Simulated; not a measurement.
Reactions of AlBH$_{4}$OSe, SMILES `[OH][AlH][BH][SeH]`.

Gas-phase electronic energies from the program, PBE0-D4/def2-TZVP geometries. CCSD(T)/CBS adds triple-zeta CCSD(T) − MP2 to the extrapolated MP2 energy (def2 sets, frozen cores). This one scheme is used for every species, atoms too. Functionals use def2-TZVPP. No spin–orbit coupling; open shells (•) take unrestricted orbitals. Spin–orbit coupling would lower the free atoms: a little for Al, B, O; clearly for Se. Elements past krypton have def2 core potentials. For In, Se outer-core shells are correlated without core-valence functions, so the limit isn't a true one: a few kJ/mol of doubt a bond, and 10 to 20 or more in all where bonds break to atoms. Scalar relativity is left out up to krypton. One conformer a species, not always the lowest.

| reaction | CCSD(T)/CBS(def2) (kcal/mol) |
| --- | --- |
| `[OH][AlH][BH][SeH]` + `C=CC=[Se]` → `C=CC(=[Se])[SeH]` + `[BH2][AlH][OH]` | 31.8 |
| `[OH][AlH][BH][SeH]` + `[F][InH][F]` → `[F][In]([F])[SeH]` + `[BH2][AlH][OH]` | 3.2 |
| `[OH][AlH][BH][SeH]` + `N=C[SiH3]` → `N=C[SiH2][SeH]` + `[BH2][AlH][OH]` | 11.5 |
| `[OH][AlH][BH][SeH]` + `CCC` → `C[CH](C)[AlH][OH]` + `B[SeH]` | 2.7 |
| `[OH][AlH][BH][SeH]` + PH₃ → `P[SeH]` + `[BH2][AlH][OH]` | ? |
| `[OH][AlH][BH][SeH]` + `OPO` → `OP(O)[SeH]` + `[BH2][AlH][OH]` | 21.0 |
| `[OH][AlH][BH][SeH]` + `OCO` → `OCOB[SeH]` + `[OH][AlH2]` | -28.2 |
| `[OH][AlH][BH][SeH]` → Al• + B• + 4 H• + O• + Se• | ? |
| `[OH][AlH][BH][SeH]` + NH₃ → `NB[SeH]` + `[OH][AlH2]` | -28.8 |
| `[OH][AlH][BH][SeH]` + CH₄ → `C[BH][AlH][OH]` + H₂Se | ? |

(1) Fill in the missing values. (Best estimate.)

Largest T1 diagnostic: 0.018, for Al•.

Answers

(1) Computed: `[OH][AlH][BH][SeH]` + PH₃ → `P[SeH]` + `[BH2][AlH][OH]`: +23.9 kcal/mol; `[OH][AlH][BH][SeH]` → Al• + B• + 4 H• + O• + Se•: +607.9 kcal/mol; `[OH][AlH][BH][SeH]` + CH₄ → `C[BH][AlH][OH]` + H₂Se: +28.6 kcal/mol.

Wall times of runs on species here (3 to 14 atoms): PBE0-D4/def2-TZVPP single point (23 runs), 0.25 to 4.6 s each on 2 to 4 threads; PBE0-D4/def2-TZVP relaxation (23 runs), 0.85 s to 2.1 min each on 2 to 4 threads; CCSD(T)/def2-TZVPP single point (23 runs), 0.55 s to 4.1 min each on 2 to 4 threads, plus one NVIDIA H100 GPU for one of the runs; PBE0-D4/def2-TZVP vibrational analysis (20 runs), 1.7 s to 3.8 min each on 2 to 4 threads. They ran on various AMD EPYC, Arm Neoverse and Intel Xeon processors (where recorded). Some hosts and some GPUs were shared with other jobs. The program was a development build.
